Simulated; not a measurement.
Values are calculated unless marked as measured or tabulated.
I40+, configuration [Ne] 3s2 3p1. Level of theory: Dirac Kohn-Sham, PBE, spin-unpolarised, spherical densities, finite nucleus; open shells fill j = l - 1/2 first; Fermi nuclear charge, rms radius 4.75 fm (a radial shooting solver on a logarithmic mesh with Libxc functionals).

Unscreened Slater integrals over Kohn-Sham orbitals (eV). Large and small components are both included. Empty in this configuration: 3p3/2.

integral          value
F0(3p1/2,3p1/2)  92.622
F0(3p1/2,3s1/2)  89.866
G1(3p1/2,3s1/2)  56.760
F0(3p1/2,2p3/2)  121.71
G2(3p1/2,2p3/2)  13.441
F0(3p1/2,2p1/2)  123.07
G0(3p1/2,2p1/2)  13.177
F0(3p1/2,3p3/2)  91.179
G2(3p1/2,3p3/2)  45.229
F0(3s1/2,3s1/2)  87.657
F0(3s1/2,2p3/2)  114.65
G1(3s1/2,2p3/2)  11.871
F0(3s1/2,2p1/2)  115.69
G1(3s1/2,2p1/2)  12.038
F0(3s1/2,3p3/2)  88.606
G1(3s1/2,3p3/2)  57.123
F0(2p3/2,2p3/2)  242.43
F2(2p3/2,2p3/2)  115.67
F0(2p3/2,2p1/2)  249.03
G2(2p3/2,2p1/2)  114.61
F0(2p3/2,3p3/2)  118.63
F2(2p3/2,3p3/2)  30.940
G0(2p3/2,3p3/2)  12.329
G2(2p3/2,3p3/2)  13.609
F0(2p1/2,2p1/2)  256.37
F0(2p1/2,3p3/2)  119.90
G2(2p1/2,3p3/2)  13.392
F0(3p3/2,3p3/2)  89.830
F2(3p3/2,3p3/2)  44.996

Cost: the run behind this took 0.06 s on one thread (processor not recorded).
